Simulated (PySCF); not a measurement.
These are PBE-D3(BJ)/def2-TZVP in PySCF values and carry that method's errors.

```python
import json, numpy as np
from pyscf import gto, dft
from fastk import lowrank_exchange
atoms = """
C      1.424933    -0.171360     0.128631
C      0.103202    -0.195442     0.047248
C     -1.213032     0.352280    -0.143914
O     -0.924809    -1.082014     0.151110
H      1.957832     0.765253    -0.016875
H      1.989919    -1.077930     0.339820
H     -1.596737     0.529944    -1.152432
H     -1.715989     0.880964     0.670572
"""
def scf(charge, spin, dm0=None):
    mol = gto.M(atom=atoms, basis='def2-tzvp', ecp={}, charge=charge, spin=spin, verbose=4, max_memory=3780)
    mf = dft.KS(mol, xc='pbe').density_fit(auxbasis="def2-universal-jkfit")
    mf.disp = 'd3bj'
    mf.grids.level = 3
    mf.conv_tol = 1e-8
    mf.max_cycle = 60
    mf.kernel(dm0)
    if not mf.converged:
        mf = mf.newton().run(mf.mo_coeff, mf.mo_occ).undo_soscf()
    return mf
mf = scf(0, 0)
lowrank_exchange(mf)  # same exchange matrices as the stock routine, built faster for response steps
e, occ = np.ravel(mf.mo_energy), np.ravel(mf.mo_occ)
ev = 27.211386245988
occupied, empty = np.sort(e[occ > 0]) * ev, np.sort(e[occ == 0]) * ev
print("highest occupied levels (eV):", np.round(occupied[-6:], 3))
print("lowest empty levels (eV):", np.round(empty[:6], 3))
res = dict(converged=bool(mf.converged), energy=mf.e_tot, dispersion=float(mf.get_dispersion()) if mf.do_disp() else 0.0, nlc=bool(mf.do_nlc()), nao=mf.mol.nao, cycles=mf.cycles,
           occupied=occupied[-8:].tolist(), empty=empty[:8].tolist(), dipole=mf.dip_moment().tolist(), s2=float(mf.spin_square()[0]),
           mulliken=mf.mulliken_pop(verbose=3)[1].tolist(), meta_lowdin=mf.mulliken_meta(verbose=3)[1].tolist())
mf.grids = dft.gen_grid.Grids(mf.mol).set(level=1).build()  # coarser grid for the response steps
for singlet, n in ((True, 6), (False, 3)):
    td = mf.TDA(); td.singlet = singlet; td.nstates = n; td.conv_tol = 1e-4; td.kernel(); td.analyze(verbose=3)
    res["singlets" if singlet else "triplets"] = dict(e=(td.e * ev).tolist(), converged=np.ravel(td.converged).tolist(), f=td.oscillator_strength().tolist() if singlet else None)
dm = mf.make_rdm1()
res["vertical"] = []
for charge, spin in [(1, 1)]:
    ion = scf(charge, spin, np.array([dm / 2, dm / 2]) if dm.ndim == 2 else dm.sum(0))
    res["vertical"].append(dict(charge=charge, spin=spin, energy=ion.e_tot, converged=bool(ion.converged), s2=float(ion.spin_square()[0]), homo=float(np.ravel(ion.mo_energy)[np.ravel(ion.mo_occ) > 0].max() * ev)))
json.dump(res, open("result.json", "w"))
```

Output (fastk is a local helper that only speeds up exchange builds; the second block of atomic charges is the meta-Löwdin one):

```
nuclear repulsion = 109.435067192669
number of shells = 60
number of NR pGTOs = 216
number of NR cGTOs = 148
basis = def2-tzvp
ecp = {}

******** <class 'pyscf.df.df_jk.DFRKS'> ********
method = DFRKS
initial guess = minao
damping factor = 0
level_shift factor = 0
DIIS = <class 'pyscf.scf.diis.CDIIS'>
diis_start_cycle = 1
diis_space = 8
diis_damp = 0
SCF conv_tol = 1e-08
SCF conv_tol_grad = None
SCF max_cycles = 60
direct_scf = False
XC library pyscf.dft.libxc version 7.1.2
    S. Lehtola, C. Steigemann, M. J. T. Oliveira, and M. A. L. Marques,  SoftwareX 7, 1–5 (2018)
XC functionals = pbe
    J. P. Perdew, K. Burke, and M. Ernzerhof,  Phys. Rev. Lett. 77, 3865 (1996)
    J. P. Perdew, K. Burke, and M. Ernzerhof,  Phys. Rev. Lett. 78, 1396 (1997)
    J. P. Perdew, K. Burke, and M. Ernzerhof,  Phys. Rev. Lett. 77, 3865 (1996)
    J. P. Perdew, K. Burke, and M. Ernzerhof,  Phys. Rev. Lett. 78, 1396 (1997)
radial grids:
    Treutler-Ahlrichs [JCP 102, 346 (1995); DOI:10.1063/1.469408] (M4) radial grids

becke partition: Becke, JCP 88, 2547 (1988); DOI:10.1063/1.454033
grids dens level: 3
symmetrized grids: False
small_rho_cutoff = 0
Initial guess from minao.
tot grids = 95672
Calc dispersion correction with DFTD3.
Parameters: xc=pbe, version=d3bj, atm=False
init E= -192.132957449327
  HOMO = -0.293460806988318  LUMO = -0.0726452142971432  gap/eV = 6.00870
cycle= 1 E= -191.636496424506  delta_E= 0.496  |g|= 0.625  |ddm|= 2.22
  HOMO = -0.102482142495312  LUMO = 0.0309471524839381  gap/eV = 3.63080
cycle= 2 E= -191.335196615981  delta_E= 0.301  |g|= 1.38  |ddm|= 1.71
  HOMO = -0.195785129090918  LUMO = 0.00237477585016312  gap/eV = 5.39221
cycle= 3 E= -191.69732020262  delta_E= -0.362  |g|= 0.298  |ddm|= 1.34
  HOMO = -0.2149029562155  LUMO = -0.0148107815139156  gap/eV = 5.44479
cycle= 4 E= -191.715133838744  delta_E= -0.0178  |g|=  0.1  |ddm|= 0.232
  HOMO = -0.215396657998731  LUMO = -0.0178308648629034  gap/eV = 5.37604
cycle= 5 E= -191.716967352277  delta_E= -0.00183  |g|= 0.054  |ddm|=  0.1
  HOMO = -0.211795826146556  LUMO = -0.0138400366637015  gap/eV = 5.38665
cycle= 6 E= -191.717760592808  delta_E= -0.000793  |g|= 0.00709  |ddm|= 0.047
  HOMO = -0.212382041024522  LUMO = -0.0144313108722116  gap/eV = 5.38651
cycle= 7 E= -191.717770535302  delta_E= -9.94e-06  |g|= 0.00265  |ddm|= 0.00694
  HOMO = -0.212264504380553  LUMO = -0.0142893724514686  gap/eV = 5.38718
cycle= 8 E= -191.717772169364  delta_E= -1.63e-06  |g|= 0.000561  |ddm|= 0.00209
  HOMO = -0.212276298044483  LUMO = -0.0142959231763768  gap/eV = 5.38732
cycle= 9 E= -191.717772244555  delta_E= -7.52e-08  |g|= 7.62e-05  |ddm|= 0.000473
  HOMO = -0.212278315197768  LUMO = -0.0142981096513424  gap/eV = 5.38732
cycle= 10 E= -191.717772246373  delta_E= -1.82e-09  |g|= 1.2e-05  |ddm|= 9.31e-05
  HOMO = -0.212277339470486  LUMO = -0.0142976234631753  gap/eV = 5.38730
Extra cycle  E= -191.717772246301  delta_E= 7.18e-11  |g|= 2.2e-05  |ddm|= 3.38e-05
converged SCF energy = -191.717772246301
highest occupied levels (eV): [-11.93  -11.026  -9.764  -8.18   -8.003  -5.776]
lowest empty levels (eV): [-0.389  0.132  0.969  1.593  1.804  2.432]
Calc dispersion correction with DFTD3.
Parameters: xc=pbe, version=d3bj, atm=False
Dipole moment(X, Y, Z, Debye): -0.36657,  1.53171, -0.31890
 ** Mulliken atomic charges  **
charge of    0C =     -0.30395
charge of    1C =      0.12771
charge of    2C =     -0.09973
charge of    3O =     -0.23610
charge of    4H =      0.12825
charge of    5H =      0.12482
charge of    6H =      0.12948
charge of    7H =      0.12952
 ** Mulliken atomic charges  **
charge of    0C =     -0.37221
charge of    1C =      0.20143
charge of    2C =     -0.06141
charge of    3O =     -0.31700
charge of    4H =      0.14151
charge of    5H =      0.13859
charge of    6H =      0.13454
charge of    7H =      0.13455
tot grids = 30608

******** <class 'pyscf.tdscf.rks.TDA'> for <class 'pyscf.df.df_jk.DFRKS'> ********
nstates = 6 singlet
deg_eia_thresh = 1.000e-03
wfnsym = None
conv_tol = 0.0001
eigh lindep = 1e-12
eigh level_shift = 0
eigh max_cycle = 100

Excitation energies (eV)
[6.01499723 6.76656628 7.24922048 7.46526489 7.65614557 7.84271619]

** Singlet excitation energies and oscillator strengths **
Excited State   1:      6.01500 eV    206.13 nm  f=0.0000
Excited State   2:      6.76657 eV    183.23 nm  f=0.0104
Excited State   3:      7.24922 eV    171.03 nm  f=0.2534
Excited State   4:      7.46526 eV    166.08 nm  f=0.0070
Excited State   5:      7.65615 eV    161.94 nm  f=0.0003
Excited State   6:      7.84272 eV    158.09 nm  f=0.0004

******** <class 'pyscf.tdscf.rks.TDA'> for <class 'pyscf.df.df_jk.DFRKS'> ********
nstates = 3 triplet
deg_eia_thresh = 1.000e-03
wfnsym = None
conv_tol = 0.0001
eigh lindep = 1e-12
eigh level_shift = 0
eigh max_cycle = 100

Excitation energies (eV)
[4.51952608 5.73014035 6.68601375]

** Triplet excitation energies and oscillator strengths **
Excited State   1:      4.51953 eV    274.33 nm  f=0.0000
Excited State   2:      5.73014 eV    216.37 nm  f=0.0000
Excited State   3:      6.68601 eV    185.44 nm  f=0.0000

nuclear repulsion = 109.435067192669
number of shells = 60
number of NR pGTOs = 216
number of NR cGTOs = 148
basis = def2-tzvp
ecp = {}

******** <class 'pyscf.df.df_jk.DFUKS'> ********
method = DFUKS
initial guess = minao
damping factor = 0
level_shift factor = 0
DIIS = <class 'pyscf.scf.diis.CDIIS'>
diis_start_cycle = 1
diis_space = 8
diis_damp = 0
SCF conv_tol = 1e-08
SCF conv_tol_grad = None
SCF max_cycles = 60
direct_scf = False
number electrons alpha = 15  beta = 14
XC library pyscf.dft.libxc version 7.1.2
    S. Lehtola, C. Steigemann, M. J. T. Oliveira, and M. A. L. Marques,  SoftwareX 7, 1–5 (2018)
XC functionals = pbe
    J. P. Perdew, K. Burke, and M. Ernzerhof,  Phys. Rev. Lett. 77, 3865 (1996)
    J. P. Perdew, K. Burke, and M. Ernzerhof,  Phys. Rev. Lett. 78, 1396 (1997)
    J. P. Perdew, K. Burke, and M. Ernzerhof,  Phys. Rev. Lett. 77, 3865 (1996)
    J. P. Perdew, K. Burke, and M. Ernzerhof,  Phys. Rev. Lett. 78, 1396 (1997)
radial grids:
    Treutler-Ahlrichs [JCP 102, 346 (1995); DOI:10.1063/1.469408] (M4) radial grids

becke partition: Becke, JCP 88, 2547 (1988); DOI:10.1063/1.454033
grids dens level: 3
symmetrized grids: False
small_rho_cutoff = 0
tot grids = 95672
Calc dispersion correction with DFTD3.
Parameters: xc=pbe, version=d3bj, atm=False
init E= -191.717772246301
  alpha nocc = 15  HOMO = -0.212279621005397  LUMO = -0.0142987532227892
  beta  nocc = 14  HOMO = -0.294115783663311  LUMO = -0.212279621005393

WARN: HOMO -0.212279621005397 >= LUMO -0.212279621005393

cycle= 1 E= -191.326190431564  delta_E= 0.392  |g|= 0.286  |ddm|= 0.464
  alpha nocc = 15  HOMO = -0.592921032002696  LUMO = -0.352727139730948
  beta  nocc = 14  HOMO = -0.583813829616589  LUMO = -0.574600541130354
  HOMO = -0.583813829617  LUMO = -0.57460054113  gap/eV = 0.25071
cycle= 2 E= -191.280865705521  delta_E= 0.0453  |g|= 0.451  |ddm|= 0.648
  alpha nocc = 15  HOMO = -0.53398810984271  LUMO = -0.282975429883869
  beta  nocc = 14  HOMO = -0.561244241245138  LUMO = -0.487168955586561
  HOMO = -0.533988109843  LUMO = -0.487168955587  gap/eV = 1.27401
cycle= 3 E= -191.369263510705  delta_E= -0.0884  |g|= 0.122  |ddm|= 0.299
  alpha nocc = 15  HOMO = -0.526105671313232  LUMO = -0.268978590877886
  beta  nocc = 14  HOMO = -0.553981454771915  LUMO = -0.477420064362185
  HOMO = -0.526105671313  LUMO = -0.477420064362  gap/eV = 1.32480
cycle= 4 E= -191.371978352507  delta_E= -0.00271  |g|= 0.0928  |ddm|= 0.107
  alpha nocc = 15  HOMO = -0.524668517544615  LUMO = -0.268721677646109
  beta  nocc = 14  HOMO = -0.54486108981382  LUMO = -0.474264206988252
  HOMO = -0.524668517545  LUMO = -0.474264206988  gap/eV = 1.37157
cycle= 5 E= -191.375016419602  delta_E= -0.00304  |g|= 0.0354  |ddm|= 0.0699
  alpha nocc = 15  HOMO = -0.524137265736577  LUMO = -0.267035158300413
  beta  nocc = 14  HOMO = -0.546829059988658  LUMO = -0.472404228316012
  HOMO = -0.524137265737  LUMO = -0.472404228316  gap/eV = 1.40773
cycle= 6 E= -191.375665955774  delta_E= -0.00065  |g|= 0.00366  |ddm|= 0.0251
  alpha nocc = 15  HOMO = -0.524494810544972  LUMO = -0.266937490745331
  beta  nocc = 14  HOMO = -0.546751260803738  LUMO = -0.472229406924271
  HOMO = -0.524494810545  LUMO = -0.472229406924  gap/eV = 1.42221
cycle= 7 E= -191.375668470365  delta_E= -2.51e-06  |g|= 0.00367  |ddm|= 0.00493
  alpha nocc = 15  HOMO = -0.524674735119962  LUMO = -0.267062883320303
  beta  nocc = 14  HOMO = -0.547017222498935  LUMO = -0.472235813224685
  HOMO = -0.52467473512  LUMO = -0.472235813225  gap/eV = 1.42694
cycle= 8 E= -191.375675358971  delta_E= -6.89e-06  |g|= 0.00053  |ddm|= 0.00249
  alpha nocc = 15  HOMO = -0.524746373956724  LUMO = -0.26707254027631
  beta  nocc = 14  HOMO = -0.547024935506613  LUMO = -0.472224338241283
  HOMO = -0.524746373957  LUMO = -0.472224338241  gap/eV = 1.42920
cycle= 9 E= -191.375675557588  delta_E= -1.99e-07  |g|= 0.000137  |ddm|= 0.000695
  alpha nocc = 15  HOMO = -0.524742024708591  LUMO = -0.267066407992637
  beta  nocc = 14  HOMO = -0.54703284383834  LUMO = -0.472210501550705
  HOMO = -0.524742024709  LUMO = -0.472210501551  gap/eV = 1.42946
cycle= 10 E= -191.375675570537  delta_E= -1.29e-08  |g|= 2.59e-05  |ddm|= 0.000179
  alpha nocc = 15  HOMO = -0.524740959486248  LUMO = -0.267068925725603
  beta  nocc = 14  HOMO = -0.547033619562053  LUMO = -0.472210754675906
  HOMO = -0.524740959486  LUMO = -0.472210754676  gap/eV = 1.42942
cycle= 11 E= -191.375675570851  delta_E= -3.14e-10  |g|= 1.83e-05  |ddm|= 3.79e-05
  alpha nocc = 15  HOMO = -0.524745270479514  LUMO = -0.267071061164717
  beta  nocc = 14  HOMO = -0.547037970987939  LUMO = -0.472215395966117
  HOMO = -0.52474527048  LUMO = -0.472215395966  gap/eV = 1.42941
Extra cycle  E= -191.375675569311  delta_E= 1.54e-09  |g|= 6.42e-05  |ddm|= 4.49e-05
converged SCF energy = -191.375675569311  <S^2> = 0.75556145  2S+1 = 2.0055537
```

Cost: about 70 core-seconds (a rough figure).
